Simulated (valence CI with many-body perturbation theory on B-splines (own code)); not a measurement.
## Lr97+: input, log and results

Computed by configuration interaction combined with many-body perturbation theory (CI+MBPT): four valence electrons over a frozen Dirac-Fock core [He], a basis of 6 s, 6 p, 5 d, 3 f, 1 g functions for each j, with the one-electron correlation potential Σ1 (screened to all orders), the two-electron term Σ2, the three-electron term Σ3, Breit, model QED; selected single and double excitations, second order for the rest, scaled by the run's own slope (own B-spline code, finite nucleus).

Command, and the settings that its task file holds:

```sh
python run_cv.py task.json out
```

```
atom Lr  Z=103  mass_number=266  rms_radius_fm=5.9465
core [He]
valence 2s2 2p2
avg = 1
basis = S
breit = 1
cap = 10000
capref = 1200
cscale = 1
de = 0.0
dress = 0
eps = 2e-08
extrap = 1
h = 0.27
hh = 1
l2 = 3
lcore = 6
maxit = 60
n2 = 5
natural = 1
nlev = 21
nno = [3, 3, 3, 2, 1]
nroot = 26
nsp = [3, 3, 2, 1, 0]
pt2 = 1
qed = 1
rmax = 0.26
rpa = 1
s1 = 1
s2 = 1
s3 = 1
screen = 1
tol = 2e-05
whole = 1
```

It took 4.9 s on 1 thread of Arm Neoverse V1, on a shared host.

Log. The first blocks belong to the next ion, which gives the ionisation energy. Fields: 2J, parity (1 odd), roots, reference size, generating configurations, candidates as configurations/state functions, variational space P, stored matrix elements, Davidson steps; e2 is the range of second-order energies in hartree. The first line gives the box (bohr), its intervals, the orbitals and the steps of their self-consistent field. Window is the range of levels sought, series limit the energy at which the first omitted orbital would enter, core excitation an estimate of the first excitation out of the core, left out the lowest levels not solved, and shifts from estimates the range by which levels moved from their first estimate, all in cm⁻¹.

```
rmax 0.3 intervals 47 orbitals 36 references ['2s2 2p2', '2s 2p3', '2p4'] scf 2 t 0.3
2J=1 par=1 roots 2 ref 40 generators 2 cand 653/925 P 554/824 nnz 0 it 0
2J=1 par=1 roots 2 ref 40 generators 2 cand 131/141 P 573/852 nnz 0 it 0
   second order: generators 2 cand 112/113 e2 -0.00000 -0.00000
reference levels 160, estimated 116, window 192983674 1/cm; series limit 192983674, core excitation 1013843444
2J=0 par=0 roots 6 ref 14 generators 6 cand 646/851 P 2129/3120 nnz 7.6e+05 it 4
2J=0 par=0 roots 6 ref 14 generators 6 cand 219/243 P 2170/3182 nnz 7.9e+05 it 4
   second order: generators 12 cand 1907/3124 e2 -0.00001 -0.00000
2J=2 par=0 roots 5 ref 25 generators 5 cand 2219/6298 P 1228/3531 nnz 1.2e+06 it 4
2J=2 par=0 roots 5 ref 25 generators 6 cand 2127/6220 P 2264/6938 nnz 4.2e+06 it 5
   second order: generators 9 cand 1960/6675 e2 -0.00001 -0.00000
2J=4 par=0 roots 5 ref 28 generators 5 cand 1641/6181 P 1115/3527 nnz 1.3e+06 it 4
2J=4 par=0 roots 5 ref 28 generators 6 cand 1826/7720 P 2009/6935 nnz 5e+06 it 5
   second order: generators 8 cand 1876/8993 e2 -0.00001 -0.00000
2J=4 par=1 roots 5 ref 22 generators 4 cand 1628/6079 P 1086/3527 nnz 1.4e+06 it 4
2J=4 par=1 roots 5 ref 22 generators 4 cand 1378/5072 P 1914/6777 nnz 4.9e+06 it 5
   second order: generators 6 cand 1268/6202 e2 -0.00001 -0.00000
2J=2 par=1 roots 7 ref 23 generators 7 cand 2552/7652 P 1307/3527 nnz 1.2e+06 it 4
2J=2 par=1 roots 7 ref 23 generators 8 cand 2462/7602 P 2399/7139 nnz 4.4e+06 it 5
   second order: generators 10 cand 1860/6445 e2 -0.00001 -0.00000
2J=6 par=1 roots 2 ref 11 generators 2 cand 1382/6328 P 1066/3513 nnz 1.4e+06 it 4
2J=6 par=1 roots 2 ref 11 generators 2 cand 1159/5326 P 1684/6290 nnz 4.4e+06 it 5
   second order: generators 3 cand 803/5366 e2 -0.00001 -0.00000
2J=0 par=1 roots 4 ref 9 generators 4 cand 826/1093 P 2062/3167 nnz 8.3e+05 it 4
2J=0 par=1 roots 4 ref 9 generators 4 cand 404/435 P 2125/3254 nnz 8.7e+05 it 4
   second order: generators 8 cand 1083/1633 e2 -0.00001 -0.00000
left out: unestimated 302099839, estimated 216133866, shifts from estimates 0 to 134
operators 0.1
```

The Davidson iterations converged. The settings are bad on purpose, so the numbers may not be properties of the ion.

The last digits are not significant, and no measured levels were compared; by estimate large intervals hold to a few tenths of a per cent, small ones and those within an open d or f shell to about a per cent.

```
Valence energy                            : -6274.184 hartree
Ionisation energy                         : 41564 eV (NIST: 41600 ± 400 eV (theoretical))
Reference configurations for the orbitals : 2s2 2p2, 2s 2p3, 2p4
Radial orbitals                           : 36
Box radius                                : 0.26 bohr
Largest variational space                 : 7139
Lowest levels                             : (2s^2 2p1/2^2) J=0 0.0, (2s^2 2p1/2 2p3/2) J=1 521.5, (2s^2 2p1/2 2p3/2) J=2 522.4, (2s 2p1/2^2 2p3/2) J=2 560.4, (2s 2p1/2^2 2p3/2) J=1 570.9, (2s^2 2p3/2^2) J=2 1050.0, (2s^2 2p3/2^2) J=0 1057.7, (2s 2p1/2 2p3/2^2) J=2 [a] 1079.7, (2s 2p1/2 2p3/2^2) J=3 1082.9, (2s 2p1/2 2p3/2^2) J=0 1092.3, (2s 2p1/2 2p3/2^2) J=1 [a] 1094.8, (2s 2p1/2 2p3/2^2) J=2 [b] 1094.8, (2s 2p1/2 2p3/2^2) J=1 [b] 1095.4, (2p1/2^2 2p3/2^2) J=2 1136.0 Ry
```

Levels are named by their leading jj configuration (3d3/2^4 stands for four electrons in 3d with j = 3/2), which in mixed levels can hold well under half, so a name can repeat and another be missing. Letters in brackets count levels of one name in rising energy.
